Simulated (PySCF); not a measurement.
disilylmethane (CH8Si2), singlet, geometry from GFN2-xTB. Base run: PySCF with HF/def2-SV(P).

Here is a job for PySCF.
```python
from pyscf import gto, scf

mol = gto.M(
    atom='''
Si    1.469501    0.675243   -0.004315
C     0.249959   -0.773362   -0.140745
Si   -1.582865   -0.324499    0.068147
H     2.839701    0.182994   -0.185178
H     1.181014    1.668952   -1.040543
H     1.358676    1.297376    1.316715
H     0.513805   -1.524899    0.604684
H     0.384534   -1.254531   -1.110514
H    -1.982528    0.632796   -0.965442
H    -1.804865    0.261220    1.391816
H    -2.402995   -1.534148   -0.060719
''',
    basis='def2-sv(p)',
    charge=0,
    spin=0,
    verbose=4,
)

mf = scf.RHF(mol)
mf.kernel()
```

The base run was repeated with changes; each row names its change, and settings that it needs were set with it.

| change | ΔE vs base (kcal/mol) | <S^2> | SCF cycles | dipole (D) |
|---|---|---|---|---|
| base | 0.000 | 0.000 | 9 | 0.60 |
| charge = 1; multiplicity = 4; reference = restricted open-shell | 472.3 | 3.750 | 20 | - |
| charge = 0; multiplicity = 5 | 419.3 | 6.019 | 20 | 2.43 |
| charge = 2; multiplicity = 1 | 665.9 | 0.000 | 11 | - |
| reference = unrestricted | 0.000 | 0.000 | 10 | 0.60 |
| charge = 1; multiplicity = 4 | 467.6 | 3.776 | 23 | - |
| charge = 0; multiplicity = 3 | 193.5 | 2.018 | 18 | 1.26 |
| charge = 1; multiplicity = 2 | 235.7 | 0.767 | 13 | - |
| charge = 0; multiplicity = 5; reference = restricted open-shell | 423.3 | 6.000 | 20 | 2.45 |
| charge = -1; multiplicity = 2 | 82.9 | 0.758 | 14 | - |
| charge = 0; multiplicity = 3; reference = restricted open-shell | 197.3 | 2.000 | 13 | 1.17 |

Open shells are given as the SCF converged; they aren't shown to be the lowest states, and a large step between rows can be another state.

All states are at the same geometry, so the differences are vertical. Another spin state of an ion may lie lower. Anions depend strongly on diffuse functions, and one that lies above the neutral species isn't bound at this level. A row whose <S^2> is well above S(S+1) is a mixture of spin states.
